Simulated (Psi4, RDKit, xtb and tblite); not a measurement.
Conformational energy of SMILES CC(C)(C)c1cccc(C=O)c1 (C11H14O), singlet. Scanned: dihedral C8–C9–C10–O11; all other coordinates were relaxed at GFN2-xTB. Points at φ and −φ are mirror images. Heavy atoms are numbered in the order of the SMILES CC(C)(C)c1cccc(C=O)c1, hydrogens after them in the order of the atoms that carry them; the mirror image has the same energies with the sign of each dihedral reversed.

- MMFF94 // GFN2-xTB (RDKit)
- GFN2-xTB (xtb and tblite)
- B3LYP-D3(BJ)/def2-SVP // GFN2-xTB (Psi4)

Energies relative to the lowest point of each profile, in eV; the last columns give the difference from B3LYP-D3(BJ):

```tsv
φ / °	MMFF94	GFN2-xTB	B3LYP-D3(BJ)/def2-SVP	MMFF94 − B3LYP-D3(BJ)/def2-SVP	GFN2-xTB − B3LYP-D3(BJ)/def2-SVP
-150	0.071	0.050	0.091	-0.020	-0.041
-120	0.247	0.176	0.310	-0.062	-0.134
-90	0.368	0.258	0.452	-0.083	-0.194
-60	0.254	0.186	0.324	-0.070	-0.138
-30	0.074	0.065	0.108	-0.035	-0.043
0	0.002	0.015	0.013	-0.010	0.002
30	0.074	0.065	0.108	-0.035	-0.043
60	0.254	0.186	0.324	-0.070	-0.138
90	0.368	0.258	0.452	-0.083	-0.194
120	0.247	0.176	0.310	-0.062	-0.134
150	0.071	0.050	0.091	-0.020	-0.041
180	0.000	0.000	0.000	0.000	0.000
```

MMFF94 is furthest from B3LYP-D3(BJ)/def2-SVP at -90 (-0.083 eV, below); its mean absolute difference over the points is 0.046 eV.

GFN2-xTB is furthest from B3LYP-D3(BJ)/def2-SVP at -90 (-0.194 eV, below); its mean absolute difference over the points is 0.092 eV.
